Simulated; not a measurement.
Reactions of CH8BGeN (`BC[NH][GeH3]`).

Computed with an electronic-structure code on PBE0-D4/def2-TZVP structures; ΔE is electronic, products minus reactants. CCSD(T)/CBS adds triple-zeta CCSD(T) − MP2 to the extrapolated MP2 energy (def2 sets, frozen cores). This one scheme is used for every species. Functionals use def2-TZVPP. B3LYP here is the variant with VWN-RPA as its local correlation; programs differ in this. Elements past krypton have def2 core potentials. For Ge, Sn outer-core shells are correlated without core-valence functions, which leaves a few kJ/mol of doubt a bond. Scalar relativity is left out up to krypton. Each species was taken in one conformer, which may not be the lowest.

| reaction | B3LYP-D4 (eV) | B2PLYP (eV) | PBE0-D4 (eV) | CCSD(T)/CBS(def2) (eV) |
| --- | --- | --- | --- | --- |
| `BC[NH][GeH3]` + `C=NO` → `BN=C` + `OC[NH][GeH3]` | -2.51 | -2.52 | -2.40 | -2.47 |
| `BC[NH][GeH3]` + `CBCl` → `BCB(C)Cl` + `[NH2][GeH3]` | -1.12 | -1.15 | -1.12 | -1.20 |
| `BC[NH][GeH3]` + `C[SiH2]O[SiH3]` → `C[SiH2][O][GeH3]` + `BCN[SiH3]` | 0.14 | 0.14 | 0.19 | 0.15 |
| `BC[NH][GeH3]` + `C[SiH2]C=O` → `B[SiH2]C=O` + `CC[NH][GeH3]` | 0.56 | 0.56 | 0.59 | 0.53 |
| `BC[NH][GeH3]` + `[OH][SnH2][SH]` → `[BH2][SnH2][OH]` + `SC[NH][GeH3]` | 1.19 | 1.20 | 1.25 | 1.16 |
| `BC[NH][GeH3]` + `OC(F)F` → `BCOC(F)F` + `[NH2][GeH3]` | 0.09 | 0.07 | 0.18 | 0.09 |

Largest T1 diagnostic: 0.016, for `B[SiH2]C=O`.

Wall-clock times of runs on species here (6 to 13 atoms): PBE0-D4/def2-TZVPP single point (18 runs), 0.6 to 6.5 s each on 2 to 4 threads; PBE0-D4/def2-TZVP vibrational analysis (15 runs), 16 s to 6.1 min each on 2 to 4 threads, plus one NVIDIA H100 GPU for one of the runs. They ran on various AMD EPYC, Arm Neoverse and Intel Xeon processors (where recorded). Some hosts and some GPUs were shared with other jobs. The program was a development build.
